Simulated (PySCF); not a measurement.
Isomers of C7H13P, mass 128.075 u with the commonest isotopes. Method: PBE0/pcSseg-1 in PySCF (dipole) on a GFN2-xTB geometry, gas phase. One conformer each, none proved a minimum here; rigid rotors.

Question: Order these by out-of-plane moment Σ m c² = (Ia + Ib − Ic)/2, smallest first.
A. `C#CP(C)C(C)(C)C`
B. `[CH3:1][CH:2]([CH3:3])[C:4]1=[CH:5][CH2:6][CH2:7][PH:8]1` with C1–C2–C4–C5 -2°, C4–C5–C6–C7 -19°, C5–C6–C7–P8 27°, C6–C7–P8–C4 -22°, C2–C4–P8–C7 -167°
C. `[CH3:1][CH2:2][C:3]1=[CH:4][CH2:5][CH2:6][P:7]1[CH3:8]` with C1–C2–C3–C4 -114°, C3–C4–C5–C6 -14°, C4–C5–C6–P7 19°, C5–C6–P7–C8 81°, C2–C3–P7–C6 -169°
D. `[CH3:1][CH2:2][P:3]1[CH:4]=[C:5]([CH3:6])[CH2:7][CH2:8]1` with C1–C2–P3–C4 78°, C2–P3–C4–C5 90°, C4–C5–C7–C8 13°, C5–C7–C8–P3 -19°, C2–P3–C8–C7 -82°
E. `C(P=C=CC)(C)(C)C`
F. `[CH:1]#[C:2][P@@:3](=[CH2:4])([CH3:5])[CH:6]([CH3:7])[CH3:8]` with C2–P3–C6–C7 69°
G. `[CH2:1]=[CH:2][CH2:3][P:4]([CH:5]=[CH2:6])[CH2:7][CH3:8]` with C1–C2–C3–P4 116°, C2–C3–P4–C5 -169°, C3–P4–C5–C6 -123°, C3–P4–C7–C8 -170°

Answer: B (24.53 u·Å²), G (32.28 u·Å²), D (52.16 u·Å²), C (61.45 u·Å²), E (67.50 u·Å²), A (73.84 u·Å²), F (119.40 u·Å²).

Question: Order these by rotational constant B, smallest first.
A. `[CH3:1][CH2:2][C:3]1=[CH:4][CH2:5][CH2:6][P:7]1[CH3:8]` with C1–C2–C3–C4 -114°, C3–C4–C5–C6 -14°, C4–C5–C6–P7 19°, C5–C6–P7–C8 81°, C2–C3–P7–C6 -169°
B. `[CH3:1][CH2:2][P:3]1[CH:4]=[C:5]([CH3:6])[CH2:7][CH2:8]1` with C1–C2–P3–C4 78°, C2–P3–C4–C5 90°, C4–C5–C7–C8 13°, C5–C7–C8–P3 -19°, C2–P3–C8–C7 -82°
C. `[CH:1]#[C:2][P@@:3](=[CH2:4])([CH3:5])[CH:6]([CH3:7])[CH3:8]` with C2–P3–C6–C7 69°
D. `[CH2:1]=[CH:2][CH2:3][P:4]([CH:5]=[CH2:6])[CH2:7][CH3:8]` with C1–C2–C3–P4 116°, C2–C3–P4–C5 -169°, C3–P4–C5–C6 -123°, C3–P4–C7–C8 -170°
E. `CC=C=PC(C)(C)C`
F. `[CH3:1][CH:2]([CH3:3])[C:4]1=[CH:5][CH2:6][CH2:7][PH:8]1` with C1–C2–C4–C5 -2°, C4–C5–C6–C7 -19°, C5–C6–C7–P8 27°, C6–C7–P8–C4 -22°, C2–C4–P8–C7 -167°

Answer: E (962.6 MHz), D (1111 MHz), B (1209 MHz), F (1248 MHz), A (1404 MHz), C (1464 MHz).

Question: Order these by rotational constant C, smallest first.
A. `[CH3:1][CH2:2][P:3]1[CH:4]=[C:5]([CH3:6])[CH2:7][CH2:8]1` with C1–C2–P3–C4 78°, C2–P3–C4–C5 90°, C4–C5–C7–C8 13°, C5–C7–C8–P3 -19°, C2–P3–C8–C7 -82°
B. `C#CP(C)C(C)(C)C`
C. `[CH3:1][CH2:2][C:3]1=[CH:4][CH2:5][CH2:6][P:7]1[CH3:8]` with C1–C2–C3–C4 -114°, C3–C4–C5–C6 -14°, C4–C5–C6–P7 19°, C5–C6–P7–C8 81°, C2–C3–P7–C6 -169°
D. `[CH2:1]=[CH:2][CH2:3][P:4]([CH:5]=[CH2:6])[CH2:7][CH3:8]` with C1–C2–C3–P4 116°, C2–C3–P4–C5 -169°, C3–P4–C5–C6 -123°, C3–P4–C7–C8 -170°
E. `P(=C=CC)C(C)(C)C`
F. `[CH:1]#[C:2][P@@:3](=[CH2:4])([CH3:5])[CH:6]([CH3:7])[CH3:8]` with C2–P3–C6–C7 69°
G. `[CH3:1][CH:2]([CH3:3])[C:4]1=[CH:5][CH2:6][CH2:7][PH:8]1` with C1–C2–C4–C5 -2°, C4–C5–C6–C7 -19°, C5–C6–C7–P8 27°, C6–C7–P8–C4 -22°, C2–C4–P8–C7 -167°

Answer: D (826.5 MHz), E (902.5 MHz), G (955.9 MHz), A (1010 MHz), C (1127 MHz), B (1164 MHz), F (1313 MHz).

| SMILES | point group | Ia (u·Å²) | Ib (u·Å²) | Ic (u·Å²) | κ | μa (D) | μb (D) | μc (D) |
| --- | --- | --- | --- | --- | --- | --- | --- | --- |
| C#C[P@@](=C)(C)C(C)C | C1 | 278.45 | 345.20 | 384.86 | -0.40 | 2.67 | 0.42 | 1.87 |
| CC=C=PC(C)(C)C | C1 | 169.93 | 525.02 | 559.96 | -0.94 | 0.57 | 1.60 | 0.30 |
| CC(C)C1=CCCP1 | C1 | 172.73 | 405.01 | 528.68 | -0.70 | 0.00 | 1.20 | 0.53 |
| C=CCP(C=C)CC | C1 | 221.11 | 454.90 | 611.45 | -0.61 | 0.19 | 0.06 | 1.04 |
| CCC1=CCCP1C | C1 | 211.45 | 359.92 | 448.47 | -0.56 | 0.49 | 0.79 | 0.94 |
| C#CP(C)C(C)(C)C | C1 | 228.45 | 353.42 | 434.18 | -0.49 | 0.58 | 0.02 | 1.23 |
| CCP1C=C(C)CC1 | C1 | 186.66 | 418.14 | 500.48 | -0.77 | 1.25 | 0.35 | 1.48 |

Time and hardware: 7 timed runs behind this (PBE0/pcSseg-1 NMR shielding; inputs of 21 atoms) took 40 s to 2.5 min of wall time each (median 80 s), on one thread of various Arm Neoverse processors (where recorded). Some hosts were shared with other jobs.
